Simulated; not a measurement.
Z-matrix (Å, degrees):
```
C
B 1 1.561
H 1 1.092 2 115.9
H 1 1.103 2 104.3 3 115.7
H 1 1.094 2 114.1 3 -129.1
C 2 1.561 1 120.7 3 153.1
Si 2 2.032 1 118.6 3 -25.5
H 6 1.094 2 114.5 1 17.0
H 6 1.093 2 114.8 1 145.5
H 6 1.103 2 105.1 1 -99.5
H 7 1.491 2 114.5 1 -162.0
H 7 1.493 2 111.8 1 -38.9
H 7 1.495 2 108.5 1 78.3
```

The species carries charge 0 and has multiplicity 1.

(1) List the CAM-B3LYP/def2-TZVPP orbital energies in eV. (An estimate is asked.)

## Answers

(1) The program gave: Occupied: -1800.19, -278.16, -278.15, -185.61, -144.83, -100.16, -100.16, -100.12, -21.85, -20.84, -16.66, -13.90, -13.31, -13.15, -12.67, -12.35, -10.94, -10.85, -10.43, -8.95. Lowest empty: -0.15, 1.45, 2.21, 2.60, 2.64, 2.88, 3.19, 3.61.
